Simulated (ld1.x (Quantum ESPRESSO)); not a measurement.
# BP86 ultrasoft dataset for cobalt, scalar-relativistic all-electron reference.

ld1.x (Quantum ESPRESSO) 7.5 input, shortened:

```
&input
   title='Co', zed=27., rel=1, dft='BP', iswitch=3,
   config='[Ar] 3d7 4s2 4p0 4f-2'
 /
 &inputp
   pseudotype=3, tm=.true., lloc=-1, rcloc=0.90,
   nlcc=.true., new_core_ps=.true.
 /
8
3S  1  0   2.00   0.00  1.05  1.15  0.0
4S  2  0   2.00   0.00  1.05  1.15  0.0
3P  2  1   6.00   0.00  1.15  1.20  0.0
4P  3  1   0.00   0.00  1.15  1.20  0.0
3D  3  2   7.00   0.00  1.05  1.15  0.0
3D  3  2   0.00   0.30  1.05  1.15  0.0
4F  4  3  -2.00   0.20  1.05  1.25  0.0
4F  4  3  -2.00   2.15  1.05  1.25  0.0
 &test
   configts(1)='3s2 3p6 3d7 4s2 4p0'
 /
```

All-electron outer shells of the reference configuration (BP86, scalar-relativistic, ld1.x):

| shell | level (eV) | outermost node (bohr) | outermost maximum (bohr) |
| --- | --- | --- | --- |
| 2s | -899.45 | 0.08 | 0.21 |
| 2p | -770.34 | – | 0.17 |
| 3s | -102.50 | 0.31 | 0.66 |
| 3p | -65.74 | 0.28 | 0.68 |
| 3d | -8.35 | – | 0.66 |
| 4s | -5.64 | 0.96 | 2.32 |
| 4p | -1.37 | 1.05 | 3.21 |

What the tests gave:

- Configuration tests: test run stopped at test 3 of 7 (negative rho)
- Lowest eigenvalue of the overlap operator: -2.56 (f channel); it is negative, so in a basis up to 400 Ry S is not positive definite and the file is unfit for use

A Bessel basis up to 400 Ry misses an occupied level by 2.27 Ry, so cutoffs and ghosts were not judged. Its overlap operator is not positive definite in a basis up to 400 Ry (lowest eigenvalue f -2.56), so the file is unfit for use: the generalised eigenproblem breaks down once the basis is large enough, and its test numbers describe a broken file. The potential misses its own reference levels by up to 1.8 eV, so it is not fit for use.

Generation and tests took about 2.1 s on one core of a shared server CPU.
